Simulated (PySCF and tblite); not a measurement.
Values are calculated unless marked as measured or tabulated.
2 diastereomers of C₃H₁₈GeOSi₄, numbered alike:

| isomer | SMILES | descriptors (one enantiomer) |
| --- | --- | --- |
| A | [CH3:1][O:2][Si@@H:3]([SiH2:4][CH3:5])[GeH2:6][Si@H:7]([CH3:8])[SiH3:9] | 3S, 7R |
| B | [CH3:1][O:2][Si@H:3]([SiH2:4][CH3:5])[GeH2:6][Si@H:7]([CH3:8])[SiH3:9] | 3R, 7R |

Protocol: conformer search, at most 6 conformers an isomer, GFN2-xTB geometries, energies PBE0/6-31G* (D3(BJ) added where defined), weights at 298.15 K with GFN2-xTB thermal terms. Programs: PySCF with density fitting and tblite.

Problem. Rank the isomers by free energy at 298.15 K.

Solution. 
```tsv
isomer	ΔG (kcal/mol)	ΔE, lowest conformer	conformers	largest weight %	rms dipole (D)
A	0.0	0.0	6	36	1.08
B	0.4	0.1	6	26	1.04
```

ΔG is for one enantiomer.

Problem. If they could interconvert freely, what would the mixture hold (chiral isomers as racemates)?

Solution. A 65 %, B 35 %. A racemate gains RT ln 2.

The conformer set may be incomplete (the search or the number kept was capped). At least one structure keeps an imaginary mode at the tight-binding level.

The calculation behind this (27 atoms in its input) took 21 min on one thread of Arm Neoverse V2, with a peak memory of 1.2 GiB. The host was shared with other jobs, which can slow a run.
